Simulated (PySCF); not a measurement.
All of these have the formula C3H11NOSi2. Method: PySCF 2.14.0, density-fitted response routines, TDDFT CAM-B3LYP/def2-SVPD, vertical, gas phase, core orbitals frozen in the response. Geometries: GFN2-xTB; one conformer of each isolated species. Triplets are in the Tamm–Dancoff approximation.

A. `CC(=O)[Si@](C)(N)[SiH3]`
B. `O[Si@@H]1C[SiH2]CCN1`
C. `[SiH3]O[SiH2]NC1CC1`
D. `[SiH3]O[SiH2]NCC=C`

Lowest singlet levels (six at most, fewer where fewer were computed) with oscillator strengths:

1. 199 nm (f 0.006); 190 nm (f 0.019); 172 nm (f 0.012); 165 nm (f 0.027); 164 nm (f 0.032); 161 nm (f 0.018); T1 6.00 eV
2. 352 nm (f 0.006); 230 nm (f 0.015); 203 nm (f 0.024); 195 nm (f 0.033); 194 nm (f 0.007); 187 nm (f 0.062); T1 2.89 eV
3. 209 nm (f 0.013); 204 nm (f 0.025); 182 nm (f 0.017); 179 nm (f 0.007); 174 nm (f 0.011); 171 nm (f 0.016); T1 5.73 eV
4. 200 nm (f 0.048); 197 nm (f 0.018); 184 nm (f 0.012); 170 nm (f 0.020); 166 nm (f 0.039); 166 nm (f 0.006); T1 4.51 eV

Question: Which spectrum belongs to which structure?

Answer: 1 = B, 2 = A, 3 = C, 4 = D.
- A: S1 at 3.52 eV, HOMO→LUMO (78%), HOMO-1→LUMO (11%); Löwdin shares by element: HOMO oxygen 37%, carbon 15% or more, silicon 13% or more, nitrogen 10% (atoms not listed hold the other 25%); LUMO carbon 32% or more, oxygen 26%, silicon 21% (atoms not listed hold the other 21%); HOMO -8.03 and LUMO -0.05 eV.
- B: S1 at 6.22 eV, HOMO→LUMO+1 (55%), HOMO→LUMO (22%), HOMO→LUMO+3 (8%); Löwdin shares by element: HOMO nitrogen 54%, carbon 10% or more, silicon 10% or more, hydrogen 6% or more (atoms not listed hold the other 21%); LUMO oxygen 27%, silicon 26% or more, hydrogen 21% or more (atoms not listed hold the other 25%); HOMO -8.25 and LUMO 1.00 eV.
- C: S1 at 5.94 eV, HOMO→LUMO+1 (75%), HOMO→LUMO+2 (15%); Löwdin shares by element: HOMO nitrogen 45%, carbon 34% (atoms not listed hold the other 21%); LUMO silicon 45%, oxygen 10%, hydrogen 8% or more (atoms not listed hold the other 37%); HOMO -7.76 and LUMO 1.03 eV.
- D: S1 at 6.20 eV, HOMO→LUMO (72%), HOMO→LUMO+2 (14%); Löwdin shares by element: HOMO nitrogen 51%, carbon 16% or more, silicon 10% or more (atoms not listed hold the other 23%); LUMO silicon 43%, oxygen 8%, hydrogen 6% or more (atoms not listed hold the other 42%); HOMO -8.30 and LUMO 0.91 eV.
B and D have S1 within 0.02 eV of each other; their strongest listed levels stand at 7.56 eV (f 0.032) and 6.20 eV (f 0.048).

Without π bonds the low states are Rydberg-like; a valence basis with one diffuse set may place them up to an eV too high.

Time and hardware: 4 timed runs behind this (TDDFT CAM-B3LYP/def2-SVPD; inputs of 18 atoms) took 71 s to 2 min of wall time each, on one thread of Arm Neoverse N1 or Arm Neoverse V1. The hosts were shared with other jobs, which can slow a run.
